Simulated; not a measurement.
Born–Oppenheimer molecular dynamics of CH8AlFOSi2 (14 atoms, charge 0, multiplicity 1). It starts from a relaxed structure.

Level of theory: RHF/STO-3G.

```
ensemble        : NVT, Nosé–Hoover chain
time step       : 0.5 fs
steps asked     : 400
set temperature : 200 K
thermostat      : time constant 100 fs, chain length 3
seed            : 366891
```

First frame:

```xyz
14
Properties=species:S:1:pos:R:3
O -0.058 1.066 1.053
Si -1.439 0.681 0.112
C -0.929 -0.820 -0.842
Si 0.958 -1.064 -0.793
F 1.443 -0.688 -2.316
Al 1.638 0.332 0.921
H -0.181 1.805 1.675
H -2.491 0.514 1.059
H -1.694 1.846 -0.667
H -1.278 -0.731 -1.861
H -1.423 -1.685 -0.421
H 1.127 -2.482 -0.703
H 1.838 -0.301 2.245
H 2.477 1.498 0.565
```

Q: What does the run give?

A: The run went to its last step.

* steps done: 400
* time covered: 200 fs
* mean temperature over the second half: 144 K
* spread of the potential energy over the second half: 2.9 meV per atom
* mean potential energy of the second half above the start: 16.0 meV per atom

The conserved energy stayed within 0.36 meV per atom of its start (net change 0.17 meV per atom), so the integration is sound. The mean temperature of the second half is 28 % below the set value. A run of 0.2 ps of so small a system gives no equilibrium averages. Limits of this set-up: minimal basis.

Q: What happens to the structure?

A: The same pairs are bonded in the first frame and the last. Pairs count as bonded within 1.25 times the sum of covalent radii (0.12 Å more for H–H). The details hang on the random start.

Q: How do temperature and energy run in time?

A: 
```
time (fs)  T (K)  potential energy less start (eV)  conserved less start (meV/atom)
        0    200                             0.000                             0.00
     16.5    111                             0.142                             0.18
       33     98                             0.170                             0.21
     49.5    132                             0.124                             0.06
       66     77                             0.229                             0.21
     82.5     98                             0.216                             0.20
       99    114                             0.213                             0.13
    115.5    100                             0.258                             0.20
      132    133                             0.227                             0.22
    148.5    151                             0.214                             0.17
      165    181                             0.184                             0.24
    181.5    190                             0.184                             0.17
      198    147                             0.266                             0.29
```

The run took 7.3 min on 1 thread of Intel(R) Xeon(R) 6975P-C (Granite Rapids), with other jobs on the host, peak memory 0.13 GiB.
